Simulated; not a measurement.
Reactions of C3H10OSi (`C[SiH](C)CO`).

Computed with an electronic-structure code on PBE0-D4/def2-TZVP structures; ΔE is electronic, products minus reactants. CCSD(T)/CBS is the MP2 limit (def2-TZVPP, def2-QZVPP) plus CCSD(T) − MP2 in def2-TZVPP, frozen cores. This one scheme is used for every species. DFT in def2-TZVPP. def2 core potentials past Kr. For I outer-core shells are correlated without core-valence functions, which leaves a few kJ/mol of doubt a bond. Each species was taken in one conformer, which may not be the lowest. Close contacts that the SMILES don't draw, and that count in the energies: O···B 1.68 Å in `BCO`.

```csv
reaction,CCSD/CBS(def2) (kJ/mol),PBE-D4 (kJ/mol)
`C[SiH](C)CO` + H₂S → `C[SiH](S)CO` + CH₄,-75,-83
`C[SiH](C)CO` + HI → `C[SiH](C)I` + CH₃OH,-121,-112
`C[SiH](C)CO` → ethanol + `C[SiH]`,242,249
`C[SiH](C)CO` + H₂ → trimethylsilane + H₂O,-145,-128
`C[SiH](C)CO` + `BCO` → `BCOCO` + `C[SiH2]C`,6,18
`C[SiH](C)CO` + H–F → `C[SiH](F)CO` + CH₄,-151,-142
`C[SiH](C)CO` → `CC(C)O[SiH3]`,-53,-33
`C[SiH](C)CO` → `C[Si]C` + CH₃OH,210,214
`C[SiH](C)CO` + H₂ → `C[SiH2]C` + CH₃OH,-43,-31
`C[SiH](C)CO` + `[NH2][AlH2]` → `C[SiH](C)[AlH][NH2]` + CH₃OH,-12,-21
```

(1) Give the CCSD(T)/CBS values in the same order. (An estimate is asked.)

Largest T1 diagnostic: 0.012, for `C[SiH]`.

Answers

(1) Computed: -77, -120, 247, -141, 12, -148, -50, 213, -37, -12 kJ/mol.

Wall-clock times of runs on species here (2 to 15 atoms): PBE-D4/def2-TZVPP single point (21 runs), 0.1 to 4.1 s each; PBE0-D4/def2-TZVP vibrational analysis (16 runs), 0.15 s to 4.1 min each. They ran on 2 to 4 threads of Arm Neoverse V1 or Arm Neoverse V2 (where recorded). Some hosts were shared, so the times are rough. The program was a development build.
